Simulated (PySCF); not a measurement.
# How methods differ on the ionisation energy of Am⁸⁰⁺

Am⁸⁰⁺ [Ne] 3s2 3p3 [3p1/2^2 3p3/2^1, M_J = 3/2] → Am⁸¹⁺ [Ne] 3s2 3p2 [3p1/2^2, M_J = 0], as a difference of total energies. All numbers are calculated (PySCF 2.14, the two-component X2C-1e Hamiltonian, in an even-tempered Gaussian basis (17 s from 33 bohr⁻², ratio 2.4; 15 p from 43 bohr⁻², ratio 2.4; 4 d from 140 bohr⁻², ratio 2.6; 4 f from 220 bohr⁻², ratio 2.6)). Correlated levels: 1s2 frozen; the 50 highest virtual spinors dropped. "Screened" scales the spin-orbit matrix elements by Boettger's factors to mimic the two-electron term; Breit and QED terms are absent.

| method | ionisation energy (eV) |
| --- | --- |
| GHF (spin-free) | 11360.0 |
| GMP2 (spin-free) | 11360.8 |
| GHF (screened spin-orbit) | 11006.1 |
| GMP2 (screened spin-orbit) | 11006.9 |

Breit and QED terms and the two-electron picture change are absent.

The spin-free rows relax to the high-spin LS determinant and lack the spin-orbit shift.

The labels give the starting determinants; with spin-orbit coupling the two ends relaxed to ⟨J²⟩ = 3.75, ⟨L²⟩ = 2.72, ⟨S²⟩ = 1.52 and ⟨J²⟩ = 0.00, ⟨L²⟩ = 1.39, ⟨S²⟩ = 1.39.

For comparison: 11000 ± 150 eV (theoretical estimate listed by NIST; NIST Atomic Spectra Database, ionization energies).
